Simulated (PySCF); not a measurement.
C₄H₃NO, SMILES N#CC1OCC=1. The structure is a stationary point at PBE-D3(BJ)/def2-SVP. This is a generated structure with no PubChem entry under its InChIKey; it may be hypothetical.

Level of theory: PBE-D3(BJ)/def2-SVP in PySCF.

Harmonic wavenumbers (cm⁻¹): 169, 181, 405, 553, 602, 641, 664, 906, 909, 934, 1020, 1062, 1116, 1190, 1272, 1392, 1611, 2277, 2997, 3065, 3231. Rotational constants (GHz): 13.68, 2.502, 2.145; symmetry number 1.

**Question.** Work out the zero-point energy and the ideal-gas rigid-rotor harmonic-oscillator thermochemistry at 298.15 K and 1 atm.

**Answer.** ZPE = ½ Σ hcν = ½ × 26196 cm⁻¹ = 37.45 kcal/mol. H − E(el) = 41.33 kcal/mol. Entropy in cal/(mol K): translation 39.09, rotation 25.89, vibration 8.14, total 73.12. G − E(el) = 19.52 kcal/mol. Cp = 20.07 cal/(mol K).
